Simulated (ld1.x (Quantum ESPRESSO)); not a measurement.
Logarithmic derivatives: thorium (Th), TM

ld1.x (Quantum ESPRESSO) 7.5 input, shortened:

```
&input
   title='Th', zed=90., rel=2, dft='PZ', iswitch=3,
   config='[Rn] 5f0 6d2 7s2 7p0', rel_dist='average'
 /
 &inputp
   pseudotype=2, tm=.true., lloc=1,
   nlcc=.true., rcore=1.00
 /
4
6S  1  0   2.00   0.00  2.55  2.55  0.0
5D  3  2  10.00   0.00  1.10  1.10  0.0
5F  4  3   0.00   0.00  1.40  1.40  0.0
6P  2  1   6.00   0.00  2.40  2.40  0.0
 &test
   configts(1)='5d10 5f0 6s2 6p6 6d2 7s2 7p0'
 /
```

Open shells are filled in proportion to 2j + 1 (rel_dist='average').

Occupied shells without a wave of their own: 6d, 7s. They enter only through the test configuration that unscreens the potential, and ld1.x also counts them in the model core charge.

The phase is arctan(r·u′/u) with u = r·R(r), unwrapped; energies in Ry, scanned from -9 to 5 Ry. A pole is an energy at which the radial function vanishes at the test radius. The pseudo phase is shifted by a multiple of π to meet the all-electron one at the reference energy, and phase errors are pseudo minus all-electron; the curves can meet again beyond the range given. Levels narrower than the energy grid can be missing from the lists of poles. n/a: not evaluated, since a narrow level or a reset projector energy made the automatic matching unsafe.

Problem. For each channel, where are the poles, and over which energies does the pseudopotential scatter like the atom?

Solution.

```csv
channel,radius (bohr),reference energy (Ry),"poles, all-electron","poles, pseudo",unbroken range about the reference energy with phases within 0.05 rad,phase error 1 Ry above the reference energy (rad)
s,2.74,-3.37,"-3.17, 4.22","-3.18, 2.16",below -1.2,-0.009
p1/2,2.74,-2.16,-1.78,"-1.20, 4.84",not even at the reference energy,-3.014
p3/2,2.74,-1.58,-0.92,"-1.20, 4.84",not even at the reference energy,-0.056
d3/2,2.74,-6.95,1.39,2.28,n/a,n/a
d5/2,2.74,-6.45,1.58,2.41,n/a,n/a
f5/2,2.74,-0.31,-0.07,-0.07,below 1.8,+0.001
f7/2,2.74,-0.26,0.00,0.00,below 1.9,+0.001
```

A Bessel basis up to 400 Ry misses an occupied level by 3.92 Ry, so cutoffs and ghosts were not judged. The potential misses its own reference levels by up to 5.7 eV, so it is not fit for use. ld1.x takes every shell without a wave as core, so the model core holds the 6d, 7s electrons as well and exchange and correlation see them twice. This cancels in the reference configuration, but the file is broken for other ones, and its errors say nothing about a proper core correction.

Phases in the d5/2 channel:

```
E (Ry)  all-electron  pseudo
 -9.00         1.444   1.444
 -8.52         1.440   1.440
 -8.04         1.436   1.436
 -7.56         1.431   1.431
 -7.08         1.425   1.425
 -6.60         1.412   1.412
 -6.12        -1.723  -1.723
 -5.64        -1.733  -1.733
 -5.16        -1.742  -1.742
 -4.68        -1.753  -1.753
 -4.20        -1.765  -1.765
 -3.72        -1.781  -1.780
 -3.24        -1.800  -1.799
 -2.76        -1.826  -1.824
 -2.28        -1.863  -1.859
 -1.80        -1.920  -1.910
 -1.32        -2.021  -1.996
 -0.84        -2.255  -2.168
 -0.36        -3.031  -2.627
  0.12        -4.135  -3.687
  0.60        -4.492  -4.294
  1.08        -4.631  -4.510
  1.56        -4.710  -4.614
  2.04        -4.766  -4.677
  2.52        -4.815  -4.722
  3.00        -4.867  -4.758
  3.48        -4.931  -4.792
  3.96        -5.028  -4.825
  4.44        -5.217  -4.863
  4.92        -5.726  -4.909
```

Time and hardware: the run behind this needed 2.6 s of wall time on one thread (processor not recorded).
